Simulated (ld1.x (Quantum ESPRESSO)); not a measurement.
Debugging a pseudopotential input (uranium (U), ld1.x (Quantum ESPRESSO) 7.5)

Command:

```bash
ld1.x < U.in > U.out
```

Input:

```
&input
   title='U', zed=92., rel=1, dft='PBESOL', iswitch=3,
   config='[Rn] 5f3 6d1 7s2 7p0',
   nld=4, rlderiv=3.60, eminld=-6.0, emaxld=5.0, deld=0.02
 /
 &inputp
   pseudotype=1, tm=.true., lloc=1,
   nlcc=.true., new_core_ps=.true., rcore=1.40,
   file_pseudopw='U.pp', file_wfcaegen='ae.wfc', file_wfcncgen='nc.wfc'
 /
4
6S  1  0   2.00   0.00  1.40  1.40  0.0
6D  3  2   1.00   0.00  3.30  3.30  0.0
5F  4  3   3.00   0.00  1.90  1.90  0.0
6P  2  1   6.00   0.00  2.15  2.15  0.0
 &test
   configts(1)='6s2 6p6 6d1 7s2 7p0'
 /
```

This is an input that runs to its end, with one change: 5f left out of the test configuration. The unchanged file is no sound one. ld1.x takes every shell without a wave as core, so the model core holds the 7s electrons as well and exchange and correlation see them twice. This cancels in the reference configuration, but the file is broken for other ones, and its errors say nothing about a proper core correction.

Question: How does the run end?

Answer: The program runs through. The occupied levels of the test differ from the all-electron ones by at most 0.00579 Ry (unchanged input: 0.00579 Ry). The valence charge becomes 11 in place of 14, so this is not the intended potential.

```

     Etot =  -55944.455508 Ry,  -27972.227754 Ha, -761163.093579 eV
     Etotps =  -103.461051 Ry,     -51.730526 Ha,   -1407.659310 eV

     Ekin =      15.675354 Ry,       7.837677 Ha,     213.274052 eV
     Encl =    -118.507594 Ry,     -59.253797 Ha,   -1612.377962 eV
     Ehrt =      49.675057 Ry,      24.837529 Ha,     675.863585 eV
     Ecxc =     -48.457228 Ry,     -24.228614 Ha,    -659.294169 eV
     (Ecc =     -37.421567 Ry,     -18.710784 Ha,    -509.146362 eV)
     Epseu=      -1.846640 Ry,      -0.923320 Ha,     -25.124816 eV

     ---------------------- End of pseudopotential test ----------------------
```

Run times: of two timed runs behind this, the shorter needed 2 s of wall time and the longer 9.8 s, on one thread (processor not recorded).
